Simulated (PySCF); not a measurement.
Electron correlation in Co (cobalt, neutral)

[Ar] 3d8 4s1, high-spin 4F determinant (an excited configuration). Calculation: PySCF 2.14, in aug-cc-pVTZ (8s7p5d3f2g, 93 functions); no relativity, point nucleus. Frozen: [Ar]; 9 electrons correlated.

```
  level  correlation energy (mhartree)
   CCSD                        -296.88
    (T)                         -14.92
CCSD(T)                        -311.80
```

Diagnostics: T1 = 0.027, D1 = 0.0717, largest double amplitude 0.024.

Cost of the coupled-cluster step: roughly 30 core-seconds, for 9 correlated electrons.

Iterations:

```
CC2 = 0
CCSD nocc = (np.int64(6), np.int64(3)), nmo = (84, 84)
frozen orbitals [[0, 1, 2, 3, 4, 5, 6, 7, 8], [0, 1, 2, 3, 4, 5, 6, 7, 8]]
max_cycle = 100
direct = 0
conv_tol = 1e-08
conv_tol_normt = 1e-06
diis_space = 8
diis_start_cycle = 0
Init t2, MP2 energy = -0.319807781200119
Init E_corr(UCCSD) = -0.319807781201329
cycle = 1  E_corr(UCCSD) = -0.282840476963158  dE = 0.0369673042  norm(t1,t2) = 0.11241
cycle = 2  E_corr(UCCSD) = -0.299053483974342  dE = -0.016213007  norm(t1,t2) = 0.055103
cycle = 3  E_corr(UCCSD) = -0.295817860384099  dE = 0.00323562359  norm(t1,t2) = 0.0402274
cycle = 4  E_corr(UCCSD) = -0.296238719289314  dE = -0.000420858905  norm(t1,t2) = 0.0106063
cycle = 5  E_corr(UCCSD) = -0.296746326832975  dE = -0.000507607544  norm(t1,t2) = 0.00464945
cycle = 6  E_corr(UCCSD) = -0.296918033479228  dE = -0.000171706646  norm(t1,t2) = 0.00134157
cycle = 7  E_corr(UCCSD) = -0.296866589462553  dE = 5.14440167e-05  norm(t1,t2) = 0.000766654
cycle = 8  E_corr(UCCSD) = -0.296866940799571  dE = -3.51337018e-07  norm(t1,t2) = 0.000304783
cycle = 9  E_corr(UCCSD) = -0.296883751468005  dE = -1.68106684e-05  norm(t1,t2) = 0.000151716
cycle = 10  E_corr(UCCSD) = -0.29688626939851  dE = -2.5179305e-06  norm(t1,t2) = 7.57567e-05
cycle = 11  E_corr(UCCSD) = -0.296882929899651  dE = 3.33949886e-06  norm(t1,t2) = 3.7591e-05
cycle = 12  E_corr(UCCSD) = -0.296883740126316  dE = -8.10226665e-07  norm(t1,t2) = 1.51233e-05
cycle = 13  E_corr(UCCSD) = -0.296883734097671  dE = 6.02864419e-09  norm(t1,t2) = 6.72557e-06
cycle = 14  E_corr(UCCSD) = -0.296883453711281  dE = 2.8038639e-07  norm(t1,t2) = 2.65511e-06
cycle = 15  E_corr(UCCSD) = -0.29688354553139  dE = -9.18201086e-08  norm(t1,t2) = 1.3533e-06
cycle = 16  E_corr(UCCSD) = -0.296883549403844  dE = -3.8724538e-09  norm(t1,t2) = 5.58967e-07
UCCSD converged
E(UCCSD) = -1381.662113885873  E_corr = -0.2968835494038437
UCCSD(T) correction = -0.014919129301456
```
